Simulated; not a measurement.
Pu XLVII, 48 electrons, occupied as [Kr] 4d10 4f2. Calculated with a radial shooting solver on a logarithmic mesh with Libxc functionals: non-relativistic Kohn-Sham, LB94 model potential, spin-polarised, spherical densities, point nucleus; open shells are filled with parallel spins first (spin-orbit coupling, left out, can overturn this in heavy ions); relativity is left out, which matters for an element this heavy. Some entries of the table are withheld. Estimate them.

orbital  occ.  eigenvalue (eV)  <r^2> (bohr^2)  <r> (bohr)
1s down     1        -107358.8       0.0003450     0.01607
1s up       1        -107358.8       0.0003450     0.01607
2s down     1        -20432.30        0.005287     0.06720
2s up       1        -20432.10        0.005287     0.06720
2p down     3        -19856.57        0.003877     0.05663
2p up       3        -19856.43        0.003877     0.05663
3s up       1        -6703.166         0.03114      0.1655
3s down     1        -6701.970         0.03112      0.1654
3p up       3        -6424.552         0.02834      0.1568
3p down     3        -6423.632         0.02831      0.1567
3d up       5        -5904.558         0.02137      0.1357
3d down     5        -5904.210         0.02135      0.1357
4s up       1        -2998.270          0.1242      0.3328
4s down     1        -2993.835          0.1243      0.3330
4p up       3        -2868.547          0.1220      0.3288
4p down     3        -2864.023          0.1222      0.3290
4d up       5              (1)          0.1147      0.3170
4d down     5              (2)          0.1149      0.3172
4f up       2        -2330.236         0.09410      0.2880
4f down     0        -2325.786         0.09414      0.2880

Answer. 
(1) 4d up eigenvalue (eV): -2632.397
(2) 4d down eigenvalue (eV): -2627.698

Time and hardware: the run behind this took 0.32 s on one thread (processor not recorded).
